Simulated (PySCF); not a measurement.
All of these have the formula C2H7NOSi. Computed with TDDFT CAM-B3LYP/def2-SVPD, vertical, gas phase, core orbitals frozen in the response (PySCF). Geometries: GFN2-xTB; one conformer of each isolated species. Triplets are in the Tamm–Dancoff approximation. 'Strongest' means the level of largest summed f among the lowest 8 singlets; it needn't be the same kind of state in each.

Question: Rank by computed lowest singlet excitation energy, lowest first.
A. `C/C=N/[SiH2]O`
B. `CO/C=N/[SiH3]`
C. `N(=C/OC)/[SiH3]`
D. `C=CO[SiH2]N`
E. `C=N[SiH2]OC`

Answer: E (3.99 eV), A (4.37 eV), C (5.32 eV), B (5.50 eV), D (6.57 eV).

```
       SMILES  S1 (eV)  T1 (eV)  α (au)  f (strongest)  first f ≥ 0.01 (nm)    S1 mainly
  C=N[SiH2]OC     3.99     3.39    62.0           0.11                  189    H→L (96%)
C/C=N/[SiH2]O     4.37     3.81    63.6           0.31                  187    H→L (93%)
CO/C=N\[SiH3]     5.32     4.85    63.9           0.26                  170  H→L+1 (96%)
CO/C=N/[SiH3]     5.50     5.00    64.8           0.34                  182  H→L+1 (96%)
  C=CO[SiH2]N     6.57     4.39    61.1           0.17                  185  H-1→L (56%)
```

H and L stand for HOMO and LUMO.

- `C=N[SiH2]OC`: Löwdin shares by element: HOMO nitrogen 55%, carbon 16% or more, silicon 9%, hydrogen 6% or more; LUMO carbon 40% or more, nitrogen 32%, hydrogen 14% or more.
- `C/C=N/[SiH2]O`: Löwdin shares by element: HOMO nitrogen 56%, carbon 21%, silicon 10%; LUMO carbon 42%, nitrogen 28%, silicon 10% (atoms not listed hold the other 21%).
- `CO/C=N\[SiH3]`: Löwdin shares by element: HOMO nitrogen 55%, silicon 12%, carbon 11% or more, hydrogen 8% or more; LUMO carbon 30%, silicon 28%, hydrogen 7% or more (atoms not listed hold the other 35%).
- `CO/C=N/[SiH3]`: Löwdin shares by element: HOMO nitrogen 58%, carbon 11% or more, silicon 11%, hydrogen 7% or more; LUMO silicon 31%, carbon 27%, hydrogen 6% or more (atoms not listed hold the other 35%).
- `C=CO[SiH2]N`: Löwdin shares by element: HOMO carbon 64%, oxygen 22%; LUMO silicon 32%, hydrogen 26% or more, nitrogen 12% (atoms not listed hold the other 30%).

Run times: 5 timed runs behind this (TDDFT CAM-B3LYP/def2-SVPD; inputs of 12 atoms) needed 17 to 35 s of wall time each (median 34 s), on one thread of AMD EPYC 7B13 or Arm Neoverse N1. The hosts were shared with other jobs, which can slow a run.
